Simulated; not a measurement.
Values are calculated unless marked as measured or tabulated.
Os III, 74 electrons, occupied as [Kr] 4d10 4f14 5s2 5p5.5 5d6 6p0.5 (fractional occupations, a model configuration). Code: a radial shooting solver on a logarithmic mesh with Libxc functionals. Model: Dirac Kohn-Sham, LDA (Slater exchange, Perdew-Zunger correlation), spin-unpolarised, spherical densities, finite nucleus; open shells fill j = l - 1/2 first; Fermi nuclear charge, rms radius 5.4126 fm.

X-ray form factor f0, the Fourier transform of the density (f0(0) = 74):

| sin(theta)/lambda (1/angstrom) | f0 (electrons) |
|---|---|
| 0.05 | 73.182 |
| 0.1 | 70.951 |
| 0.15 | 67.811 |
| 0.2 | 64.247 |
| 0.25 | 60.592 |
| 0.3 | 57.038 |
| 0.4 | 50.553 |
| 0.5 | 45.009 |
| 0.6 | 40.287 |
| 0.8 | 32.635 |
| 1 | 26.745 |
| 1.25 | 21.459 |
| 1.5 | 18.050 |
| 2 | 14.235 |

The run behind this took 0.19 s on one thread (processor not recorded).
